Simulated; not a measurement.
Results of a calculation; reference values are marked as such.
Problem. The radium ion Ra12+ is in [Xe] 4f14 5d8. Code: a radial shooting solver on a logarithmic mesh with Libxc functionals. Model: non-relativistic Kohn-Sham, PBE, spin-polarised, spherical densities, point nucleus. Open shells are filled with parallel spins first. One electron is removed from 5s, 5d, 5p, 4f in turn, with full relaxation. Which removal costs least, and what does each cost?

Solution. 5d 256.03 eV; 5p 334.54 eV; 5s 379.47 eV; 4f 507.34 eV. The 5d electron leaves first.

Time and hardware: 5 timed runs behind this needed 0.15 to 0.16 s of wall time each (median 0.15 s), on one thread (processor not recorded).
